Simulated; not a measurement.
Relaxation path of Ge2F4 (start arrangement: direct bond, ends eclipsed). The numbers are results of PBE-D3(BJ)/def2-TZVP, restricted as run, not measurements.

```xyz
6

Ge     0.0000     0.0000    -1.2000
Ge     0.0000     0.0000     1.2000
F      1.5329     0.0000    -2.0850
F     -1.5329     0.0000    -2.0850
F      1.5329     0.0000     2.0850
F     -1.5329     0.0000     2.0850
```
Charge 0, spin multiplicity 1.

Energy above the end point at the optimiser's evaluations (trial steps that it rejected included):

(evaluation, kcal/mol): (1, 65.08); (2, 34.89); (3, 22.05); (4, 13.43); (5, 6.77); (6, 2.30); (7, 0.27); (8, 0.04); (9, 0.01); (10, 0.00); (11, 0.00)

Distances along the way (Å):

| evaluation | Ge1–Ge2 |
|---|---|
| 1 | 2.40 |
| 3 | 3.10 |
| 5 | 3.51 |
| 7 | 4.09 |
| 9 | 4.42 |
| 11 | 4.50 |

Outcome: it ends as separated F2Ge + F2Ge (closest contact Ge1···Ge2 4.5 Å); probably a shallow saddle point (five small imaginary wavenumbers, the largest 23i cm⁻¹ and 16i cm⁻¹), with the planar D2h symmetry of the start kept throughout. Distances between the pieces and their soft modes are only loosely converged. Another start of this set ends 20.5 kcal/mol lower at this level (three-dimensional, 6 bonds (2 F with 1 neighbour, 2 F with 2 neighbours, 2 Ge with 3 neighbours); C2v).
